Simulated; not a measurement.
Reactions of BH5SSeSi, SMILES `SB[SiH2][SeH]`.

Program: an electronic-structure code. Geometries: PBE0-D4/def2-TZVP. ΔE: electronic, gas phase. CCSD(T)/CBS adds triple-zeta CCSD(T) − MP2 to the extrapolated MP2 energy (def2 sets, frozen cores). This one scheme is used for every species. For Se outer-core shells are correlated without core-valence functions, which leaves a few kJ/mol of doubt a bond. Scalar relativity is left out up to krypton. One conformer a species, not always the lowest.

```tsv
reaction	CCSD(T)/CBS(def2) (kJ/mol)
`SB[SiH2][SeH]` + H₂O → `OBS` + `[SiH3][SeH]`	-120
`SB[SiH2][SeH]` + `N[SiH](O)F` → `O[SiH](F)NBS` + `[SiH3][SeH]`	-111
`SB[SiH2][SeH]` + `[CH3][AlH][Cl]` → `SBCl` + `[CH3][AlH][SiH2][SeH]`	?
`SB[SiH2][SeH]` + `C[SiH3]` → `[SiH3]C[SiH2][SeH]` + `BS`	-16
`SB[SiH2][SeH]` + `NB(O)O` → `OB(O)BS` + `N[SiH2][SeH]`	40
```

Q: Fill in the missing values. (Estimate.)

A: Computed: `SB[SiH2][SeH]` + `[CH3][AlH][Cl]` → `SBCl` + `[CH3][AlH][SiH2][SeH]`: +78.8 kJ/mol.

Largest T1 diagnostic: 0.015, for `OB(O)BS`.

Wall times of runs on species here: PBE0-D4/def2-TZVP vibrational analysis (15 runs), 0.8 s to 3 min each. They ran on 2 to 4 threads of various AMD EPYC, Arm Neoverse and Intel Xeon processors (where recorded). Some shared hosts; development build.
